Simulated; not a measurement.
The radium ion Ra+, configuration [Rn] 5f1 (not the ground configuration). All-electron calculation, scalar-relativistic Kohn-Sham, PBE, spin-unpolarised, spherical densities, point nucleus. Program: a radial shooting solver on a logarithmic mesh with Libxc functionals.

Radial electron density D(r) = 4 pi r^2 rho(r):

```
   r/bohr * D(r) (the largest magnitude, 170, reaches the edge; | marks zero)
 0.002568 |                 *
 0.003038 |                     *
 0.003565 |                        *
 0.004217 |                            *
 0.004989 |                                *
 0.005901 |                                   *
 0.006981 |                                      *
 0.008258 |                                       *
 0.009769 |                                       *
  0.01146 |                                       *
  0.01356 |                                     *
  0.01604 |                                   *
  0.01898 |                                   *
  0.02245 |                                    *
  0.02655 |                                        *
  0.03141 |                                              *
  0.03686 |                                                   *
  0.04361 |                                                      *
  0.05158 |                                                     *
  0.06102 |                                                *
  0.07218 |                                           *
  0.08539 |                                           *
    0.101 |                                               *
   0.1185 |                                                   *
   0.1402 |                                                  *
   0.1659 |                                         *
   0.1962 |                                 *
   0.2321 |                              *
   0.2746 |                                  *
   0.3248 |                                    *
   0.3811 |                               *
   0.4509 |                     *
   0.5334 |              *
   0.6309 |           *
   0.7463 |          *
   0.8829 |        *
    1.044 |     *
    1.226 |   *
     1.45 |  *
    1.715 | *
    2.029 | *
      2.4 |*
    2.839 |*
    3.358 *
    3.941 *
    4.662 *
    5.515 *
    6.524 *
    7.717 *
    9.129 *
     10.8 *
    12.67 *
    14.99 *
    17.73 *
    20.98 *
```

D(r) has 4 maxima, at r = 0.00931, 0.0450, 0.125, 0.315 bohr, and minima at 0.0185, 0.0801, 0.223 bohr, inside which lie 1.85, 10.94, 30.00 electrons.

Time and hardware: the run behind this took 0.28 s on one thread (processor not recorded).
